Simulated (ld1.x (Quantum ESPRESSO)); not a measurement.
# Zn: TM pseudisation with LDA (PZ), fully relativistic reference atom.

zinc (Zn), norm-conserving Troullier–Martins (Kleinman–Bylander form), made with ld1.x (Quantum ESPRESSO) 7.5 (LDA (PZ), fully relativistic). Core [Ne], reference 3s2 3p6 3d10 4s0.5 4p0 (charge +1.5). Waves: 3p (bound): rc 1.10 bohr; 3d (bound): rc 1.45 bohr; 3s (bound): rc 1.00 bohr. Local part: the s channel. Core correction: none.

Open shells are filled in proportion to 2j + 1 (rel_dist='average').

Occupied shells without a wave of their own: 4s. They enter only through the test configuration that unscreens the potential.

Task: Does the generator finish with these settings?

Result: Yes, a potential is produced.

Task: Tests: 3s2 3p6 3d10 4s2 4p0; 3s2 3p6 3d10 4s1 4p0; 3s2 3p6 3d10 4s0 4p0; 3s2 3p6 3d10 4s1.5 4p0; 3s2 3p6 3d9 4s0 4p0; 3s2 3p6 3d9 4s2 4p1; 3s2 3p6 3d9 4s2 4p0. Which has the largest error in its energy relative to the reference configuration, and how large is it?

Result: 3s2 3p6 3d9 4s2 4p0, with +1552 meV (all-electron minus pseudo) on -0.25 eV.

A Bessel basis up to 400 Ry misses an occupied level by 0.03 Ry, so cutoffs and ghosts were not judged. The potential misses its own reference levels by up to 0.9 eV.

Cost: the calculation behind this took 1.9 s on one thread (processor not recorded).
